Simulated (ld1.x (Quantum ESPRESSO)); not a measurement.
# Building the PAW potential for Ba (Z = 56) (PBE, non-relativistic).

Input for ld1.x (Quantum ESPRESSO) 7.5:

```
&input
   title='Ba', zed=56., rel=0, dft='PBE', iswitch=3,
   config='[Xe] 5d0 6s1 6p0',
   nld=3, rlderiv=4.10, eminld=-4.0, emaxld=5.0, deld=0.02
 /
 &inputp
   pseudotype=3, lpaw=.true., tm=.true., lloc=-2, rcloc=3.50,
   nlcc=.true., new_core_ps=.true., rcore=1.40,
   which_augfun='PSQ', rmatch_augfun_nc=.true.,
   file_pseudopw='Ba.UPF', file_wfcaegen='ae.wfc', file_wfcncgen='nc.wfc', file_beta='beta', file_chi='chi', file_wfcusgen='us.wfc'
 /
6
6S  1  0   1.00   0.00  3.55  3.80  0.0
6S  1  0   0.00   0.25  3.55  3.80  0.0
5P  2  1   6.00   0.00  2.50  2.80  0.0
6P  3  1   0.00   0.00  2.50  2.80  0.0
5D  3  2   0.00   0.00  2.70  3.55  0.0
5D  3  2   0.00   0.05  2.70  3.55  0.0
 &test
   configts(1)='5p6 5d0 6s1 6p0'
 /
```

Command:

```bash
ld1.x < Ba.in > Ba.out
```

The program printed (shortened: banner, matrices, multipoles, cross overlaps and the repeated all-electron block are left out):

```
[... start of the log left out ...]

       r > 1.40 : true rho core
      Core charge pseudized with two Bessel functions
      Integrated core pseudo-charge :  13.06
      Wfc-us  6S rcutus= 3.761  Estimated cut-off energy=     8.63 Ry
      Wfc-us  6S rcutus= 3.761  Estimated cut-off energy=     4.24 Ry
      Wfc-us  5P rcutus= 2.786  Estimated cut-off energy=    10.86 Ry
      Wfc-us  6P rcutus= 2.786  Estimated cut-off energy=    19.61 Ry
      Wfc-us  5D rcutus= 3.577  Estimated cut-off energy=     9.08 Ry
      Wfc-us  5D rcutus= 3.577  Estimated cut-off energy=    14.67 Ry

     Required augmentation: PSQ   radius:    3.800000

     Q pseudized with Bessel functions
     Expected ecutrho=      67.4474 due to l1=  1   l2=  2

     Estimated PAW energy = -405.176171 Ryd

     ------------------- End of pseudopotential generation -------------------

     Computing logarithmic derivative in   4.07927

       Warning: n=1, l=0 expected 0 nodes, found 1
       Setting wfc to zero for this iteration
       (This warning will only be printed once per wavefunction)

       Zero norm: self consistency problem; state:  3 (l=  0, j=0.0)

 %%%%%%%%%%%%%%%%%%%%%%%%%%%%%%%%%%%%%%%%%%%%%%%%%%%%%%%%%%%%%%%%%%%%%%%%%%%%%%
     Error in routine new_paw_hamiltonian (1):
     negative rho
 %%%%%%%%%%%%%%%%%%%%%%%%%%%%%%%%%%%%%%%%%%%%%%%%%%%%%%%%%%%%%%%%%%%%%%%%%%%%%%

     stopping ...
```

The run stopped because the pseudo-density turned negative during the self-consistent test, most likely because a state had been found with a wrong node count and its wave set to zero before.

The run took about 0.33 s on one core of a shared server CPU.
